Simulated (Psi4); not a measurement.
C3H8Si, charge +1, doublet, geometry from GFN2-xTB (a state made from the parent by changing its charge; the spin is typed, not shown lowest); B3LYP/def2-SV(P) in Psi4 1.11.

This input is right and runs as meant.

Input for Psi4:
```
memory 2 GB

molecule mol {
1 2
C     1.058338    0.477277    0.971104
C     0.965020   -0.698687    0.011919
Si   -0.842119   -0.379769   -0.772707
C    -0.318791    0.990116    0.581044
H     1.863183    1.167646    0.738062
H     1.135847    0.184821    2.013771
H     1.689762   -0.659652   -0.796696
H     0.945722   -1.665050    0.508312
H    -1.879580   -1.310922   -0.349899
H    -0.850387    0.079794   -2.155050
H    -0.299120    1.956646    0.084993
H    -1.043160    0.951249    1.390001
}

set {
  basis def2-sv(p)
  reference uks
}

energy('b3lyp')
print_variables()
```

It converges to -408.08570 Eh.

Edit:
```diff
 molecule mol {
-1 2
+2 1
```

Question: What does the program do after this edit?

Answer: Charge and multiplicity are swapped. The run ends without an error, but with the wrong result: -407.50415 Eh against -408.08570 Eh for the correct input (364.9 kcal/mol). Signs: <S^2> 0.00 in place of 0.75.

Edit:
```diff
-}
```

Question: What does the program do after this edit?

Answer: The molecule block isn't closed. The program stops before any SCF cycle: `SyntaxError: '{' was never closed`.

Edit:
```diff
 1 2
-C     1.058338    0.477277    0.971104
-C     0.965020   -0.698687    0.011919
-Si   -0.842119   -0.379769   -0.772707
-C    -0.318791    0.990116    0.581044
-H     1.863183    1.167646    0.738062
-H     1.135847    0.184821    2.013771
-H     1.689762   -0.659652   -0.796696
-H     0.945722   -1.665050    0.508312
-H    -1.879580   -1.310922   -0.349899
-H    -0.850387    0.079794   -2.155050
-H    -0.299120    1.956646    0.084993
-H    -1.043160    0.951249    1.390001
+C     1.05833802    0.47727651    0.97110393
+C     0.96501957   -0.69868733    0.01191923
+Si   -0.84211903   -0.37976868   -0.77270691
+C    -0,31879072    0.99011582    0.58104385
+H     1.86318259    1.16764572    0.73806192
+H     1.13584709    0.18482051    2.01377110
+H     1.68976193   -0.65965217   -0.79669617
+H     0.94572194   -1.66504962    0.50831183
+H    -1.87958013   -1.31092150   -0.34989867
+H    -0.85038746    0.07979365   -2.15504985
+H    -0.29912040    1.95664619    0.08499323
+H    -1.04316039    0.95124873    1.39000123
 }
```

Question: Predict the outcome of the edited job.

Answer: A coordinate of atom 4 has a decimal comma. The program stops before any SCF cycle: `qcelemental.exceptions.MoleculeFormatError: Unprocessable Molecule remnants under [psi4, xyz, xyz+, psi4+]:`.

Edit:
```diff
   reference uks
+  docc [20, 1]
 }
```

Question: What happens when this is run?

Answer: docc doesn't fit the electrons and irreps. The program stops before any SCF cycle: `Fatal Error: Input DOCC array has the wrong dimensions`.
